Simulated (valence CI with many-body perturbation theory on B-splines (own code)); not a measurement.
# Energy levels of Og⁵²⁺

Level of theory: valence CI with perturbative core correlation (CI+MBPT): six valence electrons over a frozen Dirac-Fock core [Kr] 4d10 4f14, radial functions for each j: 9 s, 9 p, 8 d, 6 f, 3 g, 1 h, with the one-electron correlation potential Σ1 (screened to all orders), the two-electron term Σ2, the three-electron term Σ3, Breit, model QED; selected single and double excitations, second order for the rest, scaled by the run's own slope (own B-spline code, finite nucleus).

The last digits are not significant, and no measured levels were compared; by estimate large intervals hold to a few tenths of a per cent, small ones and those within an open d or f shell to about a per cent. The list stops below the first excitations out of the core. The start configuration was taken from a lighter ion of the sequence.

Levels 1 to 14 of 14, with energies above the lowest level, (5s^2 5p1/2^2 5p3/2^2) J=2. "Leading %" is the weight of the configuration and term that name the level; weights of strongly mixed levels are sums over their largest components and can fall short, so below about 35 % the name and the second component can differ from the true leading terms, or belong to a minority configuration. In the jj column 3d3/2^4 stands for four electrons in 3d with j = 3/2. Lifetimes count E1, E2, E3, M1 and M2 decay at the calculated energies, and are blank where another channel may lead or the interval is too uncertain; long ones can be off by a factor of two.

```
No.  Configuration  Term  J  E (× 10³ cm⁻¹)  Leading %      g  Lifetime                        Leading jj
  1        5s2 5p4    3P  2            0.00         67  1.331                5s^2 5p1/2^2 5p3/2^2 (100 %)
  2        5s2 5p4    1S  0           68.87         66           153 ms      5s^2 5p1/2^2 5p3/2^2 (100 %)
  3     5s2 5p3 5d   3D°  2          1521.1         33  1.049   21.4 ps  5s^2 5p1/2^2 5p3/2 5d3/2 (100 %)
  4     5s2 5p3 5d   3P°  0          1541.6         65           18.4 s  5s^2 5p1/2^2 5p3/2 5d3/2 (100 %)
  5     5s2 5p3 5d   3D°  1          1551.5         35  1.091   8.65 ps   5s^2 5p1/2^2 5p3/2 5d3/2 (99 %)
  6     5s2 5p3 5d   3F°  3          1553.4         28  1.078   83.6 ps   5s^2 5p1/2^2 5p3/2 5d3/2 (99 %)
  7     5s2 5p3 5d   3F°  4          2015.2         52  1.249    865 ns  5s^2 5p1/2^2 5p3/2 5d5/2 (100 %)
  8     5s2 5p3 5d   3D°  2          2054.1         34  1.224   1.29 ps   5s^2 5p1/2^2 5p3/2 5d5/2 (99 %)
  9     5s2 5p3 5d   3D°  3          2129.9         47  1.219    471 fs   5s^2 5p1/2^2 5p3/2 5d5/2 (99 %)
 10     5s2 5p3 5d   3D°  1          2158.4         32  1.068    764 fs   5s^2 5p1/2^2 5p3/2 5d5/2 (99 %)
 11    5s2 5p2 5d2    3F  2          3066.9         41  0.778   7.46 ps      5s^2 5p1/2^2 5d3/2^2 (100 %)
 12        5s2 5p4    3P  1          3084.8         99  1.497   1.44 ns         5s^2 5p1/2 5p3/2^3 (99 %)
 13        5s2 5p4    1D  2          3113.1         67  1.157   1.75 ns         5s^2 5p1/2 5p3/2^3 (99 %)
 14    5s2 5p2 5d2    3P  0          3135.8         59          6.00 ps       5s^2 5p1/2^2 5d3/2^2 (99 %)
```

The ionisation energy to 5s2 5p3 2P°_3/2 of the next ion comes out as 2376.2 eV. All 14 levels together are meant to be complete up to 3332.9 × 10³ cm⁻¹.

Timing: the calculation behind this took 8.7 min of wall time on one thread of Intel Xeon at 2.3 GHz. The host was shared with other jobs.
